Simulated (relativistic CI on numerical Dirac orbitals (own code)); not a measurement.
U²⁺: what numerical and physical settings do to a radial Dirac CI calculation

Reference input:

```
atom U  Z=92  charge=2  electrons=90
nucleus A=238  rms_radius_fm=5.8571
hamiltonian dirac-coulomb  breit=on  qed=on  c_scale=1
orbitals kli  potential=per-configuration
slater_scale 1
correlation none
mixing on
grid step=0.0125 r_max=107.9
scf mixing=0.4 start=green max_iterations=150 tolerance=2e-08 node_fill=0.05
configurations
  [Rn] 5f4
  [Rn] 5f2 7s2
  [Rn] 5f2 7s 7p
  [Rn] 5f2 7p2
end
```

Computed lowest total energy -27987.66420 Ha, first excitation 2400.0 cm⁻¹, 52 SCF steps. Runs with settings changed; * marks those that are bad on purpose (the QED terms keep the true α when c is scaled):

```tsv
Changed	Outcome	Lowest level	ΔE (Ha)	First excitation (cm⁻¹)	SCF steps	Message
speed of light × 0.8	converged	5f2.7s2 3H_4	-2140	5750.0	58	
start potential bare	converged	5f4 5I_4	2.58e-10	2400.0	79	
SCF mixing 0.1	converged	5f4 5I_4	7.16e-09	2400.0	74	
configuration list: overfill *	refused				0	configuration [Xe] 4f14 5d10 5f4 6p7: a shell holds more than 4l+2 electrons
```

With so few configurations and no correlation, terms lie too far apart (by 10 to 50 % near neutrality), their order can be wrong, and levels of other configurations are missing.
